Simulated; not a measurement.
All-electron atom: the selenium ion Se8+ in [Ne] 3s2 3p5 3d8 4s1 (not the ground configuration).

Calculated with a radial shooting solver on a logarithmic mesh with Libxc functionals: Dirac Kohn-Sham, PBE, spin-unpolarised, spherical densities, finite nucleus; open shells are shared between the two j in proportion to 2j + 1; Fermi nuclear charge, rms radius 4.14 fm.

Energy parts (eV):
| part | energy |
|---|---|
| total | -65344.643 |
| kinetic | 66934.086 |
| electron-nucleus | -153250.049 |
| Hartree | 23199.870 |
| exchange-correlation | -2228.551 |

Orbitals (lengths in bohr, moments of r in powers of bohr; r(max) is where P^2 peaks):
| orbital | occ. | eigenvalue (eV) | <r> | <r^4> | r(max) | small-component weight |
|---|---|---|---|---|---|---|
| 1s1/2 | 2 | -12689.62 | 0.04408 | 0.00001763 | 0.02880 | 1.52e-02 |
| 2s1/2 | 2 | -1791.179 | 0.1955 | 0.003523 | 0.1645 | 2.99e-03 |
| 2p1/2 | 2 | -1626.592 | 0.1683 | 0.002436 | 0.1295 | 2.98e-03 |
| 2p3/2 | 4 | -1584.727 | 0.1721 | 0.002622 | 0.1326 | 2.91e-03 |
| 3s1/2 | 2 | -381.8711 | 0.5561 | 0.1951 | 0.4952 | 7.57e-04 |
| 3p1/2 | 1.66667 | -324.9604 | 0.5571 | 0.2138 | 0.4852 | 7.12e-04 |
| 3p3/2 | 3.33333 | -318.5190 | 0.5660 | 0.2270 | 0.4931 | 6.96e-04 |
| 3d3/2 | 3.2 | -220.4817 | 0.5577 | 0.2722 | 0.4310 | 5.98e-04 |
| 3d5/2 | 4.8 | -219.3945 | 0.5606 | 0.2772 | 0.4332 | 5.93e-04 |
| 4s1/2 | 1 | -134.1581 | 1.325 | 5.529 | 1.239 | 2.09e-04 |

The highest occupied level is 4s1/2 at -134.16 eV. Summed over all electrons, <r^2> = 7.851 bohr^2, which gives a Langevin (diamagnetic) susceptibility term of -6.22 x 10^-6 cm^3/mol. The electron density at the nucleus is 3.981e+04 e/bohr^3. The density falls to 0.001 e/bohr^3 at r = 2.37 bohr.

Cost: the calculation behind this needed 0.08 s on one thread (processor not recorded).
